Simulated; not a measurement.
All-electron atom: Md XLIII in [Kr] 4d10 4f13. Calculated with a radial shooting solver on a logarithmic mesh with Libxc functionals: scalar-relativistic Kohn-Sham, r2SCAN, spin-polarised, spherical densities, finite nucleus; open shells are filled with parallel spins first (spin-orbit coupling, left out, can overturn this in heavy ions); meta-GGA in the generalised Kohn-Sham scheme; Fermi nuclear charge, rms radius 5.89 fm (estimated from 0.836 A^(1/3) + 0.57 fm).

Radial electron density D(r) = 4 pi r^2 rho(r):

```
   r/bohr * D(r) (the largest magnitude, 203, reaches the edge; | marks zero)
0.0004969 |   *
0.0005603 |    *
0.0006317 |     *
0.0007122 |      *
 0.000803 |       *
0.0009054 |        *
 0.001021 |         *
 0.001151 |           *
 0.001298 |            *
 0.001463 |              *
  0.00165 |                *
  0.00186 |                  *
 0.002097 |                     *
 0.002365 |                       *
 0.002666 |                          *
 0.003006 |                            *
 0.003417 |                               *
 0.003852 |                                 *
 0.004343 |                                   *
 0.004897 |                                     *
 0.005521 |                                       *
 0.006225 |                                        *
 0.007019 |                                        *
 0.007914 |                                        *
 0.008923 |                                       *
  0.01006 |                                     *
  0.01134 |                                    *
  0.01279 |                                   *
  0.01442 |                                  *
  0.01626 |                                  *
  0.01833 |                                    *
  0.02067 |                                       *
   0.0233 |                                          *
  0.02628 |                                               *
  0.02963 |                                                   *
   0.0334 |                                                     *
  0.03766 |                                                      *
  0.04246 |                                                     *
  0.04788 |                                                 *
  0.05398 |                                              *
  0.06086 |                                           *
  0.06862 |                                          *
  0.07737 |                                             *
  0.08724 |                                                *
  0.09836 |                                                    *
   0.1109 |                                                    *
    0.125 |                                                *
    0.141 |                                          *
   0.1602 |                                   *
   0.1807 |                                *
   0.2037 |                                 *
   0.2297 |                                   *
    0.259 |                                    *
    0.292 |                                  *
   0.3292 |                            *
   0.3712 |                    *
   0.4185 |            *
   0.4718 |      *
    0.532 |  *
   0.5998 |*
   0.6763 *
   0.7625 *
   0.8597 *
   0.9694 *
```

D(r) has 4 maxima, at r = 0.00702, 0.0368, 0.106, 0.257 bohr, and minima at 0.0149, 0.0659, 0.188 bohr, inside which lie 1.82, 10.77, 30.63 electrons.

Run time: the run behind this took 3.8 s of wall time on one thread (processor not recorded).
